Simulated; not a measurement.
`FB(F)[CH2][SbH2]` + CH₃OH → `COB(F)F` + `[CH3][SbH2]` at 500 K and 1 bar (ligand exchange at a B–C bond).

Gas-phase electronic energies from the program, PBE0-D4/def2-TZVP geometries. CCSD(T)/CBS is the MP2 limit (def2-TZVPP, def2-QZVPP) plus CCSD(T) − MP2 in def2-TZVPP, frozen cores. This one scheme is used for every species. Elements past krypton have def2 core potentials. For Sb outer-core shells are correlated without core-valence functions, which leaves a few kJ/mol of doubt a bond. One conformer a species, not always the lowest.

| species | CCSD(T)/CBS energy (Eh) | H − E (kJ/mol) | S (J/(mol·K)) |
| --- | --- | --- | --- |
| `FB(F)[CH2][SbH2]` | -504.97662 | 177.3 | 422.0 |
| CH₃OH | -115.61712 | 157.0 | 265.4 |
| `COB(F)F` | -339.57759 | 174.5 | 363.5 |
| `[CH3][SbH2]` | -281.05548 | 159.6 | 323.2 |

H − E and S are ideal-gas, rigid-rotor, harmonic terms from PBE0-D4/def2-TZVP, for one conformer and one mirror image of each species. 1 Eh = 2625.50 kJ/mol, R = 8.31446 J/(mol·K).

Question: By hand: ΔE, ΔH, ΔS and ΔG.

Answer: ΔE = (-339.57759) + (-281.05548) − (-504.97662) − (-115.61712) = -0.03933 Eh = -103.3 kJ/mol. Δ(H − E) = 174.5 + 159.6 − 177.3 − 157.0 = -0.2, so ΔH = -103.5 kJ/mol. ΔS = 363.5 + 323.2 − 422.0 − 265.4 = -0.7 J/(mol·K). ΔG = -103.5 − 500 × (-0.7)/1000 = -103.2 kJ/mol.

Question: By hand: the equilibrium constant, and the temperature at which ΔG would vanish if ΔH and ΔS stayed fixed.

Answer: log₁₀ K = −ΔG/(RT ln 10) = 10.8. ΔG = 0 at ΔH/ΔS = 147857 K, far beyond where these terms or the molecules hold.

The number of gas molecules stays the same, so ΔS is small and ΔH decides. A doubt of 5 kJ/mol in ΔE shifts log₁₀ K by 0.5 here. Other conformers and mirror images would add mixing entropy, several J/(mol·K) or more a flexible species. Modes under 60 cm⁻¹, often nearly free rotors, make the harmonic entropy too high. These are equilibria of isolated gas molecules and say nothing of rates. Largest T1 diagnostic: 0.013 (customary marks: 0.02 for closed shells, 0.045 for open ones).

Wall times of runs on species here (6 to 9 atoms): PBE0-D4/def2-TZVPP single point (4 runs), 1.2 to 3.1 s each on 2 to 4 threads; MP2/def2-QZVPP single point (3 runs), 10 to 25 s each on 2 to 4 threads; PBE0-D4/def2-TZVP relaxation (4 runs), 6 to 45 s each on 2 to 4 threads; CCSD(T)/def2-TZVPP single point (4 runs), 6.5 s to 3.3 min each on 2 to 4 threads; PBE0-D4/def2-TZVP vibrational analysis (4 runs), 29 s to 2 min each on 2 to 4 threads; CCSD(T)/def2-QZVPP single point, 87 s on 2 threads. The processor wasn't recorded. The program was a development build.
